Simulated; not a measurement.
Np80+, 13 electrons, occupied as [Ne] 3s2 3p1. Calculated with a radial shooting solver on a logarithmic mesh with Libxc functionals: scalar-relativistic Kohn-Sham, PBE, spin-polarised, spherical densities, finite nucleus; open shells are filled with parallel spins first (spin-orbit coupling, left out, can overturn this in heavy ions); Fermi nuclear charge, rms radius 5.7436 fm.

Normalised radial functions P(r) = r R(r), r in bohr:

```
   r/bohr * 2s down, o 3s down, + 3p up (the largest magnitude, 4.33, reaches the edge; | marks zero, & curves that meet)
0.0005973                             +  o *
0.0007413                             +  o  *
  0.00092                             +   o  *
 0.001133                             +   o   *
 0.001406                             +    o   *
 0.001745                             +    o     *
 0.002165                             |+    o     *
 0.002666                             |+     o     *
 0.003309                             |+     o      *
 0.004107                             |+      o      *
 0.005056                             | +     o      *
 0.006275                             |  +   o       *
 0.007788                             |   +  o      *
 0.009589                             |    &      *
   0.0119                             |  o  + *
  0.01477                             |o *    +
  0.01833                          &  |        +
  0.02257                  *   o      |          +
  0.02801           *       o         |           +
  0.03477     *           o           |          +
   0.0428  *               o          |        +
  0.05312  *                   o      |    +
  0.06593      *                    + o
  0.08118            *       +        |       o
   0.1007             +     *         |               o
    0.125          +             *    |                  o
   0.1552            +              * |                o
   0.1911                 +           *           o
   0.2371                      +      *     o
   0.2943                          +  * o
   0.3624                            +*o
   0.4497                             &
```

2s down: eigenvalue -29860 eV, 1 radial node at r = 0.0164 bohr, <r> = 0.0558 bohr, 90 % of the charge inside 0.0870 bohr. 3s down: eigenvalue -12114.8 eV, 2 radial nodes at r = 0.0153, 0.0659 bohr, <r> = 0.136 bohr, 90 % of the charge inside 0.198 bohr. 3p up: eigenvalue -11038.2 eV, 1 radial node at r = 0.0621 bohr, <r> = 0.137 bohr, 90 % of the charge inside 0.203 bohr.

Time and hardware: the calculation behind this took 0.12 s of wall time on one thread (processor not recorded).
